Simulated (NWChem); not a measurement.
```tsv
	SMILES	formula	geometry optimised at
A	[NH2][In]([OH])[Cl]	InNH3OCl	PBE0/def2-SVP
B	[OH][Sn][SiH3]	SnSiH4O, singlet	PBE0/def2-SVP
C	[ZnH][SeH]	ZnH2Se	PBE0/def2-SVP
D	[OH][Mg][F]	MgHOF	PBE0/def2-SVP
```

Problem. Rank by vertical ionisation energy (ΔSCF), lowest first, as NWChem gives it at PBE/def2-SVP; def2 core potentials past Kr. Flexible species stand in one conformer each, which need not be the lowest.

Solution. B (8.20 eV), C (9.14 eV), A (9.35 eV), D (10.69 eV)
